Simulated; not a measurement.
All values below come from CAM-B3LYP/cc-pVTZ // PBE0-D3(BJ)/def2-TZVP.

Input:
```yaml
crystal:
  periodic: [false, false, false]
  atoms:
    - { symbol: Ge, position_ang: [-0.000873, 0.747425, -0.000001] }
    - { symbol: H, position_ang: [-1.133309, -0.375037, 0.000005] }
    - { symbol: H, position_ang: [1.134183, -0.372388, -0.000003] }
basis:
  gaussian: { orbitals: cc-pVTZ }
hamiltonian:
  xc: cam_b3lyp
```

Output:

```
Functional definition: CAM-B3LYP
527 factors; their error is unknown
124 factors; integrals over basis functions are off by at most 1.2e-5 eV
mean field evaluation 1: about -56553.0213 eV, gradient 1.2e1 eV
mean field evaluation 2: about -56553.2403 eV, gradient 8.4e0 eV
mean field evaluation 4: about -56553.3263 eV, gradient 1.9e-1 eV
mean field evaluation 8: about -56553.4849 eV, gradient 1.7e-3 eV
mean field -56553.48491459 eV, -2078.3022372824 hartree, gradient 5.8e-5 eV, S^2 0.000000; 0 other end points of the search recorded, 0 dependent functions left out
reference -56553.48500639 eV, -2078.3022406558 hartree; 17, 17 occupied and 54, 54 virtual orbitals, 527 factors
Total energy: -56553.48500639 eV, -2078.3022406558 hartree
```
